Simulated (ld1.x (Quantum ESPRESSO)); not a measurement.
**Logarithmic derivatives: americium (Am), ultrasoft**

| Quantity | Value |
| --- | --- |
| Element | Am (Z = 95) |
| Generator | ld1.x (Quantum ESPRESSO) 7.5 |
| Type | ultrasoft |
| Functional | PBEsol |
| Relativity | scalar-relativistic |
| Frozen core | [Rn] |
| Valence charge | 9 |
| Reference configuration | 5f6 6d0 7s0 7p0 (charge +3) |
| Partial waves | 7s (bound, empty): rcut 2.60, rcutus 3.05 bohr; 7s channel at 1.4 Ry: rcut 2.60, rcutus 3.05 bohr; 7p (bound, empty): rcut 2.95, rcutus 3.25 bohr; 7p channel at 2.55 Ry: rcut 2.95, rcutus 3.25 bohr; 6d (bound, empty): rcut 3.55, rcutus 3.95 bohr; 6d channel at -0.85 Ry: rcut 3.55, rcutus 3.95 bohr; 5f (bound): rcut 1.55, rcutus 1.70 bohr; 5f channel at -1.8 Ry: rcut 1.55, rcutus 1.70 bohr |
| Local potential | all-electron potential smoothed inside 1.35 bohr (lloc = -1) |
| Core correction | Bessel-smoothed model core inside 1.60 bohr |
| Augmentation charge | PSQ, inside the norm-conserving radii |

The phase is arctan(r·u′/u) with u = r·R(r), unwrapped; energies in Ry, scanned from -4 to 5 Ry. A pole is an energy at which the radial function vanishes at the test radius. The pseudo phase is shifted by a multiple of π to meet the all-electron one at the reference energy, and phase errors are pseudo minus all-electron; the curves can meet again beyond the range given. Levels narrower than the energy grid can be missing from the lists of poles.

Question: For each channel, where are the poles, and over which energies does the pseudopotential scatter like the atom?

Answer:

| channel | radius (bohr) | reference energy (Ry) | poles, all-electron | poles, pseudo | unbroken range about the reference energy with phases within 0.05 rad | phase error 1 Ry above the reference energy (rad) |
| --- | --- | --- | --- | --- | --- | --- |
| s | 4.27 | -1.67 | -1.34, 1.96 | -1.34, 1.96 | below 3.8 | -0.000 |
| p | 4.27 | -1.20 | -3.58, -0.45, 3.17 | -0.48, 1.03, 3.18 | -3.5 to 0.3 | -0.013 |
| d | 4.27 | -1.68 | -1.59, 0.97, 4.97 | -1.57, -0.56, 4.40 | -1.7 to -1.4 | -0.598 |
| f | 4.27 | -2.17 | -2.17, 0.20, 3.15 | -2.17, 0.20, 3.14 | below 4.9 | -0.000 |

Note: ghost states, extra bound levels that the all-electron valence spectrum of the same l lacks: p at -162.7 eV, s at -97.8 eV, s at -62.9 eV (d not tested). A true bound ghost makes a file unfit for plane-wave use. Its overlap operator is not positive definite in a basis up to 400 Ry (lowest eigenvalue d -2.20), so the file is unfit for use: the generalised eigenproblem breaks down once the basis is large enough, and its test numbers describe a broken file.

Phases in the p channel:

```json
{"E (Ry)": "-4.00", "all-electron": "1.419", "pseudo": "-1.720"}
{"E (Ry)": "-3.52", "all-electron": "-1.712", "pseudo": "-1.737"}
{"E (Ry)": "-3.04", "all-electron": "-1.758", "pseudo": "-1.762"}
{"E (Ry)": "-2.56", "all-electron": "-1.800", "pseudo": "-1.804"}
{"E (Ry)": "-2.08", "all-electron": "-1.885", "pseudo": "-1.889"}
{"E (Ry)": "-1.60", "all-electron": "-2.203", "pseudo": "-2.210"}
{"E (Ry)": "-1.12", "all-electron": "-4.212", "pseudo": "-4.213"}
{"E (Ry)": "-0.64", "all-electron": "-4.655", "pseudo": "-4.661"}
{"E (Ry)": "-0.16", "all-electron": "-4.779", "pseudo": "-4.793"}
{"E (Ry)": "0.32", "all-electron": "-4.887", "pseudo": "-4.939"}
{"E (Ry)": "0.80", "all-electron": "-5.130", "pseudo": "-6.528"}
{"E (Ry)": "1.28", "all-electron": "-6.835", "pseudo": "-8.696"}
{"E (Ry)": "1.76", "all-electron": "-7.615", "pseudo": "-10.738"}
{"E (Ry)": "2.24", "all-electron": "-7.753", "pseudo": "-10.894"}
{"E (Ry)": "2.72", "all-electron": "-7.815", "pseudo": "-10.956"}
{"E (Ry)": "3.20", "all-electron": "-7.856", "pseudo": "-10.997"}
{"E (Ry)": "3.68", "all-electron": "-7.892", "pseudo": "-11.032"}
{"E (Ry)": "4.16", "all-electron": "-7.932", "pseudo": "-11.073"}
{"E (Ry)": "4.64", "all-electron": "-7.994", "pseudo": "-11.139"}
```

The phases are scanned on a grid, which can step over a narrow ghost, so a range of agreement may be shorter than given.

Run time: the calculation behind this took 1.4 s on one thread (processor not recorded).
